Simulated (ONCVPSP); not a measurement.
# Pseudopotential generation for arsenic: ONCV, LDA (Perdew-Zunger), scalar-relativistic.

Input for ONCVPSP 4.0.1:

```
# ATOM AND REFERENCE CONFIGURATION
# atsym  z   nc   nv     iexc    psfile
  As 33.00    5    3        3      upf
#
#   n    l    f
    1    0    2.00
    2    0    2.00
    2    1    6.00
    3    0    2.00
    3    1    6.00
    3    2   10.00
    4    0    2.00
    4    1    3.00
#
# PSEUDOPOTENTIAL AND OPTIMIZATION
# lmax
    3
#
#   l,   rc,      ep,       ncon, nbas, qcut
    0    1.25    0.00    3    7    6.00
    1    1.80    0.00    3    7    5.50
    2    0.55    0.00    4    7   16.30
    3    1.80    0.18    3    8    6.90
#
# LOCAL POTENTIAL
# lloc, lpopt,  rc(5),   dvloc0
    2    5    0.55    0.00
#
# VANDERBILT-KLEINMAN-BYLANDER PROJECTORs
# l, nproj, debl
    0    2    2.90
    1    2    3.40
    2    0    1.60
    3    2    0.60
#
# MODEL CORE CHARGE
# icmod, fcfact, rcfact
    4    0.60    0.00
#
# LOG DERIVATIVE ANALYSIS
# epsh1, epsh2, depsh
   -3.00    5.00    0.02
#
# OUTPUT GRID
# rlmax, drl
    6.00    0.01
#
# TEST CONFIGURATIONS
# ncnf
    4
# nvcnf
#   n    l    f
    3
    3    2   10.00
    4    0    2.00
    4    1    2.00
#
    3
    3    2   10.00
    4    0    2.00
    4    1    1.00
#
    3
    3    2   10.00
    4    0    2.00
    4    1    0.00
#
    3
    3    2    9.00
    4    0    2.00
    4    1    3.00
#
```

Command:

```bash
oncvpsp.x < As.dat > As.out
```

Output (shortened: citation, most of the input echo, consistency checks and plot data are left out):

```
ONCVPSP  (Optimized Norm-Conservinng Vanderbilt PSeudopotential)
scalar-relativistic version 4.0.1

#   n    l    f        energy (Ha)
    1    0    2.00    -4.2992288E+02
    2    0    2.00    -5.4548637E+01
    2    1    6.00    -4.7883678E+01
    3    0    2.00    -6.9639073E+00
    3    1    6.00    -4.9028388E+00
    3    2   10.00    -1.5028075E+00
    4    0    2.00    -5.4031407E-01
    4    1    3.00    -1.9651618E-01

Reference configufation results
  iterations    23
  all-electron total energy (Ha)   -2.25775089D+03

Begin loop to  construct optimized pseudo wave functions
and semi-local pseudopoentials for all angular momenta

   Wellstate for l =  0  n =  6
     eigenvalue =   2.3597
     asymptotic potential =   2.8597
     half-point radius =  3.4361

Calculating optimized projector #   1

 for l=   0

    Fraction of norm inside rc  0.150325
    Optimizing pswf for qcut=   6.01 a_B^-1,  ecut=  18.06 Ha
    Residual kinetic energy error=  1.07D-03 Ha

    Energy error per electron        Cutoff
         Ha          eV             Ha
         0.01000     0.27211        6.58
         0.00100     0.02721       18.65
         0.00010     0.00272       88.92
         0.00001     0.00027      170.58

Calculating optimized projector #   2

 for l=   0

    Fraction of norm inside rc  0.069551
    Optimizing pswf for qcut=   6.01 a_B^-1,  ecut=  18.06 Ha
    Residual kinetic energy error=  5.50D-04 Ha

    Energy error per electron        Cutoff
         Ha          eV             Ha
         0.01000     0.27211       10.80
         0.00100     0.02721       15.92
         0.00010     0.00272      127.62
         0.00001     0.00027      156.59

   Wellstate for l =  1  n =  6
     eigenvalue =   3.2035
     asymptotic potential =   3.7035
     half-point radius =  3.2699

Calculating optimized projector #   1

 for l=   1

    Fraction of norm inside rc  0.260233
    Optimizing pswf for qcut=   5.49 a_B^-1,  ecut=  15.09 Ha
    Residual kinetic energy error=  8.80D-06 Ha

    Energy error per electron        Cutoff
         Ha          eV             Ha
         0.01000     0.27211        2.65
         0.00100     0.02721        9.01
         0.00010     0.00272       12.33
         0.00001     0.00027       14.94

Calculating optimized projector #   2

 for l=   1

    Fraction of norm inside rc  0.120319
    Optimizing pswf for qcut=   5.49 a_B^-1,  ecut=  15.09 Ha
    Residual kinetic energy error=  1.29D-04 Ha

    Energy error per electron        Cutoff
         Ha          eV             Ha
         0.01000     0.27211       10.16
         0.00100     0.02721       12.71
         0.00010     0.00272       16.01
         0.00001     0.00027       39.18

Calculating optimized projector #   1

 for l=   2

    Fraction of norm inside rc  0.427480
    Optimizing pswf for qcut=  16.29 a_B^-1,  ecut= 132.74 Ha
    Residual kinetic energy error=  1.12D-01 Ha

    Energy error per electron        Cutoff
         Ha          eV             Ha
         0.01000     0.27211      465.60
         0.00100     0.02721      572.52
         0.00010     0.00272      763.01

   Wellstate for l =  3  n =  4
     eigenvalue =   0.1800
     asymptotic potential =   0.6800
     half-point radius = 15.3836

   Wellstate for l =  3  n =  5
     eigenvalue =   0.7800
     asymptotic potential =   1.2800
     half-point radius =  7.5654

Calculating optimized projector #   1

 for l=   3

    Fraction of norm inside rc  0.000216
    Optimizing pswf for qcut=   6.91 a_B^-1,  ecut=  23.86 Ha
    Residual kinetic energy error=  3.37D-09 Ha

    Energy error per electron        Cutoff
         Ha          eV             Ha
         0.01000     0.27211        0.39
         0.00100     0.02721        0.97
         0.00010     0.00272        2.81
         0.00001     0.00027        7.50

Calculating optimized projector #   2

 for l=   3

    Fraction of norm inside rc  0.019257
    Optimizing pswf for qcut=   6.91 a_B^-1,  ecut=  23.86 Ha
    Residual kinetic energy error=  7.38D-07 Ha

    Energy error per electron        Cutoff
         Ha          eV             Ha
         0.01000     0.27211        3.46
         0.00100     0.02721        8.76
         0.00010     0.00272       14.95
         0.00001     0.00027       19.61

Construct Vanderbilt / Kleinmman-Bylander projectors

B matrix Hermiticity error, ll=   0
   1   2   -1.7749E-04

  Orthonormal projector coefficients  4.9240E+01  8.6109E+00

B matrix Hermiticity error, ll=   1
   1   2   -1.8891E-04

  Orthonormal projector coefficients  1.2711E+01  7.5007E-01

B matrix Hermiticity error, ll=   3
   1   2    1.0598E-07

  Orthonormal projector coefficients -1.2755E+01 -2.0059E+00

Model core correction analysis
  based on d2Exc/dn_idn_j

d2excae - all-electron derivatives

   -3.500684D-02   -6.300302D-03   -3.281041D-03
   -6.299741D-03   -2.831416D-02   -2.266681D-02
   -3.280981D-03   -2.266720D-02   -2.326691D-02

d2excps - pseudofunction derivatives with no core correction

   -5.908432D-02   -7.185413D-03   -3.430659D-03
   -7.185023D-03   -2.952972D-02   -2.338412D-02
   -3.430683D-03   -2.338453D-02   -2.366416D-02

rms 2nd derivative error    8.055375E-03

rmatch, rhocmatch    0.6980   22.9472

Coarse scan for minimum error
  matrix elements: rms 2nd-derivative errors (mHa)
  column index : amplitude prefactor to rhocmatch
  row index : scale prefactor to rmatch

         1.500  2.000  2.500  3.000  3.500  4.000  4.500  5.000  5.500  6.000

  1.0    6.855  6.512  6.191  5.888  5.603  5.333  5.077  4.833  4.601  4.380
  1.1    6.525  6.095  5.695  5.321  4.972  4.643  4.333  4.041  3.765  3.503
  1.2    6.174  5.655  5.178  4.736  4.325  3.943  3.586  3.251  2.937  2.642
  1.3    5.810  5.206  4.656  4.152  3.688  3.260  2.863  2.495  2.152  1.833
  1.4    5.444  4.762  4.146  3.589  3.081  2.617  2.191  1.799  1.441  1.116
  1.5    5.086  4.333  3.664  3.064  2.524  2.037  1.597  1.204  0.863  0.602
  1.6    4.744  3.934  3.224  2.598  2.045  1.559  1.144  0.823  0.654  0.692
  1.7    4.428  3.579  2.850  2.224  1.696  1.276  0.998  0.913  1.013  1.223
  1.8    4.152  3.289  2.576  2.001  1.577  1.331  1.284  1.400  1.612  1.866
  1.9    3.935  3.099  2.456  2.009  1.768  1.729  1.846  2.055  2.308  2.577

Nelder-Mead iteration
 converged in  15 steps
amplitude prefactor, scale prefactor
    7.9425    1.3816

Optimized Teter model core charge

d2excps - pseudofunction derivatives with core correction

   -3.508210D-02   -5.871218D-03   -2.916632D-03
   -5.871061D-03   -2.903455D-02   -2.316169D-02
   -2.916552D-03   -2.316174D-02   -2.356297D-02

rms 2nd derivative error    4.390930E-04

Pseudoatom total energy -112.781025

Diagnostic tests using Vanderbilt-Kleinman-Bylander pseudopotentials
  1 or more projectors used as specified by nproj input data

   l    rcore       rmatch      e in        delta e   norm test  slope test

   0   1.2543928   1.2924789  -0.5403141  -0.0000812   0.9999410   1.0002804
run_diag: lschvkbbe ERROR   2   1   0  60  2.35968592E+00  2.07371733E+00
   0   1.2543928   1.2924789   2.3596859  -0.2859686   0.0499091   0.0621518

   1   1.8068013   1.8616597  -0.1965162   0.0000060   1.0000344   0.9998118
   1   1.8068013   1.8616597   3.2034838  -0.0000153   1.0002794   1.0002794

   2   0.5527264   0.5695084  -1.5028075   0.0002022   1.0000327   0.9999182

   3   1.8068013   1.8616597   0.1800000  -0.0000369   1.0000363   1.0000363
   3   1.8068013   1.8616597   0.7800000  -0.0000159   1.0000333   1.0000333

 Testing for bound ghosts
   n   l    E NL Schr. Eq   E Basis Diag.   E Cutoff

       0                       -6.287849    164.71  WARNING - GHOST(-)
   1   0       -0.540395       -0.499878    164.71

       1                      -10.555385     67.54  WARNING - GHOST(-)
   2   1       -0.196510       -0.181620     67.54

 Testing for highly-localized positive-energy ghosts
       l    <radius>/rc     E Basis Diag.   E Cutoff

       0        0.152958        0.463433    164.71  WARNING - GHOST(+)

       3        0.741783        1.393913    117.60  WARNING - GHOST(+)

Test configuration 0

   n   l     f        eae           eps        diff
   1   0  2.0000 -429.92288395
   2   0  2.0000  -54.54863670
   2   1  6.0000  -47.88367816
   3   0  2.0000   -6.96390735
   3   1  6.0000   -4.90283876
   3   2 10.0000   -1.50280753   -1.50260536    2.02D-04
   4   0  2.0000   -0.54031407   -0.54039523   -8.12D-05
   4   1  3.0000   -0.19651618   -0.19651013    6.05D-06

    Total energies and differences
      AE_ref= -2.25775089D+03  AE_tst= -2.25775089D+03  dif=  0.00D+00
      PS_ref= -1.12781025D+02  PS_tst= -1.12781025D+02  dif=  1.42D-14
      PSP excitation error= -1.42D-14

Test configuration 1

   n   l     f        eae           eps        diff
   1   0  2.0000 -430.28737773
   2   0  2.0000  -54.91002428
   2   1  6.0000  -48.24549351
   3   0  2.0000   -7.32431191
   3   1  6.0000   -5.26317712
   3   2 10.0000   -1.86229977   -1.85991035    2.39D-03
   4   0  2.0000   -0.86755104   -0.86756581   -1.48D-05
   4   1  2.0000   -0.49775761   -0.49772141    3.62D-05

    Total energies and differences
      AE_ref= -2.25775089D+03  AE_tst= -2.25740819D+03  dif=  3.43D-01
      PS_ref= -1.12781025D+02  PS_tst= -1.12438292D+02  dif=  3.43D-01
      PSP excitation error= -3.30D-05

Test configuration 2

   n   l     f        eae           eps        diff
   1   0  2.0000 -430.72348957
   2   0  2.0000  -55.33967928
   2   1  6.0000  -48.67600234
   3   0  2.0000   -7.75157897
   3   1  6.0000   -5.69025512
   3   2 10.0000   -2.28762097   -2.28123597    6.38D-03
   4   0  2.0000   -1.24128072   -1.24114093    1.40D-04
   4   1  1.0000   -0.84367331   -0.84353672    1.37D-04

    Total energies and differences
      AE_ref= -2.25775089D+03  AE_tst= -2.25674073D+03  dif=  1.01D+00
      PS_ref= -1.12781025D+02  PS_tst= -1.11770814D+02  dif=  1.01D+00
      PSP excitation error= -5.40D-05

Test configuration 3

   n   l     f        eae           eps        diff
   1   0  2.0000 -431.21965938
   2   0  2.0000  -55.82549793
   2   1  6.0000  -49.16316711
   3   0  2.0000   -8.23322218
   3   1  6.0000   -6.17154560
   3   2 10.0000   -2.76610489   -2.75375259    1.24D-02
   4   0  2.0000   -1.64866410   -1.64820263    4.61D-04

    Total energies and differences
      AE_ref= -2.25775089D+03  AE_tst= -2.25571028D+03  dif=  2.04D+00
      PS_ref= -1.12781025D+02  PS_tst= -1.10740448D+02  dif=  2.04D+00
      PSP excitation error=  3.44D-05

Test configuration 4

psatom: WARNING lschvkbb convergence error n,l,iter=   1   0  36
ea(ii),et,emin,emax -8.079805E-01 -8.317883E-01 -8.317883E-01 -8.317883E-01
run_config: WARNING for fully non-local PS atom, stg. 1
 WARNING no output for configuration 5
```

Note: ghosts flagged at negative energy: s at -171.1 eV, p at -287.2 eV; GHOST(+) flagged for s at 12.6 eV, f at 37.9 eV. A true bound ghost makes a file unfit for plane-wave use.

The run took about 3.3 s on one core of a shared server CPU.
